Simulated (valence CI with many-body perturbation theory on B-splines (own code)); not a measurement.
**Th83+: key properties**

Computed by configuration interaction combined with many-body perturbation theory (CI+MBPT): five valence electrons over a frozen Dirac-Fock core [He], radial functions for each j: 11 s, 11 p, 10 d, 8 f, 5 g, 2 h, with the one-electron correlation potential Σ1, the two-electron term Σ2, the three-electron term Σ3, Breit, model QED; selected CI, second order for the rest, scaled by the run's own slope (own B-spline code, finite nucleus).

The last digits are not significant, and no measured levels were compared; by estimate large intervals hold to a few tenths of a per cent, small ones and those within an open d or f shell to about a per cent. Among the levels kept, up to 7100 cm⁻¹ of a level comes from second order outside the variational space, and about a tenth of that is noise between levels of different J, which matters for small intervals.

Levels are named by their leading jj configuration (3d3/2^4 stands for four electrons in 3d with j = 3/2), which in mixed levels can hold well under half, so a name can repeat and another be missing.

Rates and lifetimes use the calculated energies. Strong lines usually hold to 10 to 20 %, long lifetimes can be off by a factor of two.

Question: What is the ground level?

Answer: (2s^2 2p1/2^2 2p3/2) J=3/2, composition 49 % 2s2 2p3 2P° + 28 % 2s2 2p3 2D° + 23 % 2s2 2p3 4S°, g = 1.287.

Question: How well does LS coupling describe the low levels?

Answer: Among the lowest 20 levels the leading LS term, summed over configurations, holds 64 % on average. For single configurations the figures are 64 % in LS and 100 % in jj coupling. Terms mix most in the J = 3/2 level at 1040.1 Ry, where the leading one holds 36 %.

Question: What is the ionisation energy?

Answer: 25360 eV; NIST lists 25360 ± 190 eV (theoretical).

Question: Among levels below 1636.4 Ry, which E1 lines absorb most strongly from the ground level?

Answer: to (2s^2 2p1/2^2 3d5/2) J=5/2 at 0.08535 nm, f = 0.545; to (2s^2 2p1/2 2p3/2 3d3/2) J=5/2 at 0.06938 nm, f = 0.472; to (2s^2 2p1/2 2p3/2 3d3/2) J=3/2 at 0.06936 nm, f = 0.281.

Question: Where does the other parity begin?

Answer: At (2s 2p1/2^2 2p3/2^2) J=5/2, 295.3 Ry.

Time and hardware: the calculation behind this took 2.5 min of wall time on one thread of Arm Neoverse V2. The host was shared with other jobs, which can slow a run.
